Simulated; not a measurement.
Stepwise reaction of boron trifluoride with methanol, as a gas-phase model of exchange steps in deposition or etching. ΔE in kJ/mol; ΔG adds harmonic PBE0-D4 terms to CCSD(T)/CBS, at 1 bar.

Gas-phase electronic energies from the program, PBE0-D4/def2-TZVP geometries. CCSD(T)/CBS adds triple-zeta CCSD(T) − MP2 to the extrapolated MP2 energy (def2 sets, frozen cores). This one scheme is used for every species. Functionals use def2-TZVPP. B3LYP here is the variant with VWN-RPA as its local correlation; programs differ in this. Each species was taken in one conformer, which may not be the lowest.

```csv
step,reaction,PBE-D4,B3LYP-D4,ωB97M-V,CCSD(T)/CBS,ΔG(400 K)
1,`FB(F)F` + CH₃OH → `COB(F)F` + H–F,5.9,6.0,6.9,3.0,2.4
2,`COB(F)F` + CH₃OH → `COB(F)OC` + H–F,13.0,13.2,13.5,8.6,12.1
3,`COB(F)OC` + CH₃OH → `COB(OC)OC` + H–F,15.6,15.9,15.7,9.9,22.3
```

Task: By hand: ΔE of the 3 steps together at CCSD(T)/CBS.

Result: (3.0) + (8.6) + (9.9) = 21.5 kJ/mol, or 7.2 kJ/mol a step.

In ΔE step 1 is the lowest and step 3 the highest. ΔG lies between 2.4 and 22.3 kJ/mol a step. PBE-D4 differs from CCSD(T)/CBS by 2.9 to 5.7 kJ/mol a step. Isolated molecules leave out the surface, adducts and barriers. Largest T1 diagnostic: 0.012.

Wall-clock times of runs on species here: PBE0-D4/def2-TZVP vibrational analysis (6 runs), 1.2 s to 3.6 min each. They ran on 2 to 4 threads of AMD EPYC 7R13 or Intel Xeon 6975P-C (where recorded), plus one NVIDIA H100 GPU for one of the runs. Some shared hosts and GPUs; development build.
